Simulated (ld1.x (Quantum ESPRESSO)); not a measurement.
# PBE TM dataset for Sr (Z = 38), non-relativistic all-electron reference.

ld1.x (Quantum ESPRESSO) 7.5 was run on this input:

```
&input
   title='Sr', zed=38., rel=0, dft='PBE', iswitch=3,
   config='[Kr] 4d0 4f-2 5s2 5p0',
   nld=4, rlderiv=4.40, eminld=-2.0, emaxld=5.0, deld=0.02
 /
 &inputp
   pseudotype=2, tm=.true., lloc=-2, rcloc=2.30,
   nlcc=.true., rcore=2.40,
   file_pseudopw='Sr.UPF', file_wfcaegen='ae.wfc', file_wfcncgen='nc.wfc', file_beta='beta', file_chi='chi'
 /
4
5S  1  0   2.00   0.00  4.05  4.05  0.0
5P  2  1   0.00   0.00  3.00  3.00  0.0
4D  3  2   0.00   0.00  3.10  3.10  0.0
4F  4  3  -2.00   0.15  3.90  3.90  0.0
 &test
   configts(1)='4d0 5s2 5p0'
 /
```

Command:

```bash
ld1.x < Sr.in > Sr.out
```

Output (shortened: banner, matrices, multipoles, cross overlaps and the repeated all-electron block are left out):

```
Program LD1 v.7.5
     --------------------------- All-electron run ----------------------------

     Sr

     atomic number is 38.00
     dft =PBE   lsd =0 sic =0 latt =0  beta=0.20 tr2=1.0E-14
     Exchange-correlation= PBE
                           (   1   4   3   4   0   0   0)
     mesh =1221 r(mesh) = 100.72700 a.u. xmin = -7.00 dx = 0.01250
     1 Ry =  13.60569312 eV

     n l     nl                  e(Ry)          e(Ha)          e(eV)
     1 0     1S 1( 2.00)     -1147.4640      -573.7320    -15612.0427
     2 0     2S 1( 2.00)      -153.1770       -76.5885     -2084.0787
     2 1     2P 1( 6.00)      -139.5538       -69.7769     -1898.7258
     3 0     3S 1( 2.00)       -23.6177       -11.8089      -321.3352
     3 1     3P 1( 6.00)       -18.6322        -9.3161      -253.5040
     4 0     4S 1( 2.00)        -2.9104        -1.4552       -39.5976
     4 1     4P 1( 6.00)        -1.6861        -0.8430       -22.9404
     3 2     3D 1(10.00)        -9.6112        -4.8056      -130.7666
     4 2     4D 1( 0.00)        -0.1141        -0.0571        -1.5525
     5 0     5S 1( 2.00)        -0.2557        -0.1278        -3.4786
     5 1     5P 1( 0.00)        -0.0984        -0.0492        -1.3387

     final scf error:  7.9E-15 reached in  23 iterations

     Etot =   -6265.902080 Ry,   -3132.951040 Ha,  -85251.940835 eV

     Ekin =    6262.587056 Ry,    3131.293528 Ha,   85206.837635 eV
     Encl =  -14940.146901 Ry,   -7470.073451 Ha, -203271.053951 eV
     Eh   =    2618.270969 Ry,    1309.135484 Ha,   35623.391315 eV
     Exc  =    -206.613203 Ry,    -103.306601 Ha,   -2811.115835 eV

     normalization and overlap integrals

     s(1S/1S) =  1.000000  <r> =   0.0402  <r2> =    0.0022  r(max) =   0.0266
     s(2S/2S) =  1.000000  <r> =   0.1770  <r2> =    0.0369  r(max) =   0.1496
     s(2P/2P) =  1.000000  <r> =   0.1523  <r2> =    0.0283  r(max) =   0.1179
     s(3S/3S) =  1.000000  <r> =   0.5034  <r2> =    0.2907  r(max) =   0.4437
     s(3P/3P) =  1.000000  <r> =   0.5033  <r2> =    0.2955  r(max) =   0.4328
     s(4S/4S) =  1.000000  <r> =   1.3840  <r2> =    2.1767  r(max) =   1.2213
     s(4P/4P) =  1.000000  <r> =   1.5741  <r2> =    2.8560  r(max) =   1.3330
     s(3D/3D) =  1.000000  <r> =   0.4968  <r2> =    0.3006  r(max) =   0.3772
     s(4D/4D) =  1.000000  <r> =   3.3354  <r2> =   14.4242  r(max) =   2.0389
     s(5S/5S) =  1.000000  <r> =   4.3979  <r2> =   22.0255  r(max) =   3.7619
     s(5P/5P) =  1.000000  <r> =   5.8873  <r2> =   39.9223  r(max) =   4.8303

     ------------------------ End of All-electron run ------------------------

     --------------------- Generating NC pseudopotential ---------------------

      Generating local potential from pseudized AE potential:
      Matching radius rcloc =   2.3000
      Enforcing V''(0)=0 (lloc=-2)

      Local pseudo, rcloc= 2.310 Estimated cut-off energy=     6.02 Ry

      Computing core charge for nlcc:

       r > 2.43 : true rho core
       r < 2.43 : rho core = a sin(br)/r    a=   1.27  b=   1.12

      Integrated core pseudo-charge :   3.53

      Wfc   5S  rcut= 4.004  Using Troullier-Martins method

      Wfc   5P  rcut= 2.967  Using Troullier-Martins method

      Wfc   4D  rcut= 3.119  Using Troullier-Martins method

      Wfc   4F  rcut= 3.906  Using Troullier-Martins method

     ------------------- End of pseudopotential generation -------------------

     Computing logarithmic derivative in   4.39815
     Computing logarithmic derivative in   4.39815
     Computing the partial wave expansion
     R is outside the sphere for l=    0 j= 0.00
     R is outside the sphere for l=    1 j= 0.00
     R is outside the sphere for l=    2 j= 0.00
     R is outside the sphere for l=    3 j= 0.00

     ---------------------- Testing the pseudopotential ----------------------

     Sr

     atomic number is 38.00   valence charge is  2.00
     dft =PBE   lsd =0 sic =0 latt =0  beta=0.20 tr2=1.0E-14
     mesh =1221 r(mesh) = 100.72700 xmin = -7.00 dx = 0.01250

     n l     nl             e AE (Ry)        e PS (Ry)    De AE-PS (Ry)
     3 2     4D   1( 0.00)       -0.11410       -0.11410       -0.00000
     1 0     5S   1( 2.00)       -0.25567       -0.25567        0.00000
     2 1     5P   1( 0.00)       -0.09839       -0.09839       -0.00000

     eps = 3.1E-15  iter =  5

     Etot =   -6265.902080 Ry,   -3132.951040 Ha,  -85251.940835 eV
     Etotps =    -3.447048 Ry,      -1.723524 Ha,     -46.899472 eV

     Ekin =       0.271238 Ry,       0.135619 Ha,       3.690387 eV
     Encl =      -2.098808 Ry,      -1.049404 Ha,     -28.555744 eV
     Ehrt =       0.818876 Ry,       0.409438 Ha,      11.141375 eV
     Ecxc =      -2.821097 Ry,      -1.410548 Ha,     -38.382978 eV
     (Ecc =      -2.220487 Ry,      -1.110243 Ha,     -30.211264 eV)
     Epseu=       0.382743 Ry,       0.191372 Ha,       5.207487 eV

     ---------------------- End of pseudopotential test ----------------------
```

Note: ghost state, extra bound levels that the all-electron valence spectrum of the same l lacks: s at -3.4 eV. A true bound ghost makes a file unfit for plane-wave use.

Generation and configuration tests took about 0.99 s on one core of a shared server CPU.

Transferability test of the new file with ld1.x, input:

```
&input
   title='Sr', zed=38., rel=0, dft='PBE', iswitch=2,
   config='[Kr] 4d0 4f-2 5s2 5p0'
 /
 &test
   file_pseudo='Sr.UPF', nconf=8,
   configts(1)='4d0 5s2 5p0',
   configts(2)='4d0 5s1 5p0',
   configts(3)='4d0 5s1.5 5p0',
   configts(4)='4d0 5s1 5p1',
   configts(5)='4d0 5s0 5p2',
   configts(6)='4d0.5 5s1.5 5p0',
   configts(7)='4d1 5s0 5p0',
   configts(8)='4d0 5s0 5p1'
 /
```

```bash
ld1.x < Sr.test.in > Sr.test.out
```

Pseudopotential blocks of its output, shortened (energy terms left out; the distinct warnings before each block abridged to one line each):

```
     ---------------------- Testing the pseudopotential ----------------------

     n l     nl             e AE (Ry)        e PS (Ry)    De AE-PS (Ry)
     3 2     4D   1( 0.00)       -0.11410       -0.11410       -0.00000
     1 0     5S   1( 2.00)       -0.25567       -0.25567        0.00000
     2 1     5P   1( 0.00)       -0.09839       -0.09839       -0.00000

     eps = 6.7E-15  iter =  5

     Etot =   -6265.902079 Ry,   -3132.951040 Ha,  -85251.940831 eV
     Etotps =    -3.447048 Ry,      -1.723524 Ha,     -46.899473 eV

     ---------------------- End of pseudopotential test ----------------------

          BEWARE! Errors in PS-KS equations
     Warning: n=1, l=0 expected 0 nodes, found 1
     Warning: n=2, l=1 expected 0 nodes, found 1
     Warning: n=3, l=2 expected 0 nodes, found 1
     ---------------------- Testing the pseudopotential ----------------------

     n l     nl             e AE (Ry)        e PS (Ry)    De AE-PS (Ry)
     3 2     4D   1( 0.00)       -0.51981       -0.51981        0.00000
     1 0     5S   1( 1.00)       -0.60450       -0.60450        0.00000
     2 1     5P   1( 0.00)       -0.40088       -0.40088        0.00000

     eps = 9.1E-31  iter =  3

     Etot =   -6265.475642 Ry,   -3132.737821 Ha,  -85246.138852 eV
     Etotps =    -2.824992 Ry,      -1.412496 Ha,     -38.435973 eV
     dEtot_ae =       0.426438 Ry
     dEtot_ps =       0.622056 Ry,   Delta E=      -0.195618 Ry

     ---------------------- End of pseudopotential test ----------------------

          BEWARE! Errors in PS-KS equations
     ---------------------- Testing the pseudopotential ----------------------

     n l     nl             e AE (Ry)        e PS (Ry)    De AE-PS (Ry)
     3 2     4D   1( 0.00)       -0.30671       -0.30671        0.00000
     1 0     5S   1( 1.50)       -0.42464       -0.42464        0.00000
     2 1     5P   1( 0.00)       -0.24392       -0.24392        0.00000

     eps = 1.0E-30  iter =  3

     Etot =   -6265.732525 Ry,   -3132.866263 Ha,  -85249.633928 eV
     Etotps =    -2.857450 Ry,      -1.428725 Ha,     -38.877593 eV
     dEtot_ae =       0.169554 Ry
     dEtot_ps =       0.589597 Ry,   Delta E=      -0.420043 Ry

     ---------------------- End of pseudopotential test ----------------------

          BEWARE! Errors in PS-KS equations
     ---------------------- Testing the pseudopotential ----------------------

     n l     nl             e AE (Ry)        e PS (Ry)    De AE-PS (Ry)
     3 2     4D   1( 0.00)       -0.17736       -0.17736        0.00000
     1 0     5S   1( 1.00)       -0.30013       -0.30013        0.00000
     2 1     5P   1( 1.00)       -0.13572       -0.24933        0.11362  !

     eps = 5.1E-15  iter = 45

     Etot =   -6265.741184 Ry,   -3132.870592 Ha,  -85249.751731 eV
     Etotps =    -2.884299 Ry,      -1.442150 Ha,     -39.242888 eV
     dEtot_ae =       0.160896 Ry
     dEtot_ps =       0.562749 Ry,   Delta E=      -0.401853 Ry

     ---------------------- End of pseudopotential test ----------------------

          ---------------------- Testing the pseudopotential ----------------------

     n l     nl             e AE (Ry)        e PS (Ry)    De AE-PS (Ry)
     3 2     4D   1( 0.00)       -0.23566       -0.22821       -0.00745  !
     1 0     5S   1( 0.00)       -0.33790       -0.33790        0.00000
     2 1     5P   1( 2.00)       -0.16668       -0.16496       -0.00172

     eps = 1.3E-15  iter = 12

     Etot =   -6265.573426 Ry,   -3132.786713 Ha,  -85247.469272 eV
     Etotps =    -3.118998 Ry,      -1.559499 Ha,     -42.436128 eV
     dEtot_ae =       0.328654 Ry
     dEtot_ps =       0.328050 Ry,   Delta E=       0.000604 Ry

     ---------------------- End of pseudopotential test ----------------------

          BEWARE! Errors in PS-KS equations
     ---------------------- Testing the pseudopotential ----------------------

     n l     nl             e AE (Ry)        e PS (Ry)    De AE-PS (Ry)
     3 2     4D   1( 0.50)       -0.08823       -0.10969        0.02146  !
     1 0     5S   1( 1.50)       -0.24017       -0.24017        0.00000
     2 1     5P   1( 0.00)       -0.09091       -0.09091        0.00000

     eps = 2.6E-29  iter =  6

     Etot =   -6265.828490 Ry,   -3132.914245 Ha,  -85250.939603 eV
     Etotps =    -2.635584 Ry,      -1.317792 Ha,     -35.858941 eV
     dEtot_ae =       0.073589 Ry
     dEtot_ps =       0.811464 Ry,   Delta E=      -0.737875 Ry

     ---------------------- End of pseudopotential test ----------------------

          ---------------------- Testing the pseudopotential ----------------------

     n l     nl             e AE (Ry)        e PS (Ry)    De AE-PS (Ry)
     3 2     4D   1( 1.00)       -0.41723       -0.41135       -0.00588  !
     1 0     5S   1( 0.00)       -0.53747       -0.53747        0.00000
     2 1     5P   1( 0.00)       -0.34955       -0.34996        0.00041

     eps = 6.2E-15  iter =  6

     Etot =   -6265.372297 Ry,   -3132.686149 Ha,  -85244.732780 eV
     Etotps =    -2.913708 Ry,      -1.456854 Ha,     -39.643020 eV
     dEtot_ae =       0.529782 Ry
     dEtot_ps =       0.533339 Ry,   Delta E=      -0.003557 Ry

     ---------------------- End of pseudopotential test ----------------------

          ---------------------- Testing the pseudopotential ----------------------

     n l     nl             e AE (Ry)        e PS (Ry)    De AE-PS (Ry)
     3 2     4D   1( 0.00)       -0.58205       -0.56449       -0.01756  !
     1 0     5S   1( 0.00)       -0.64853       -0.64853        0.00000
     2 1     5P   1( 1.00)       -0.44385       -0.43998       -0.00387

     eps = 7.1E-15  iter = 15

     Etot =   -6265.271373 Ry,   -3132.635687 Ha,  -85243.359633 eV
     Etotps =    -2.819843 Ry,      -1.409922 Ha,     -38.365920 eV
     dEtot_ae =       0.630706 Ry
     dEtot_ps =       0.627205 Ry,   Delta E=       0.003502 Ry

     ---------------------- End of pseudopotential test ----------------------
```
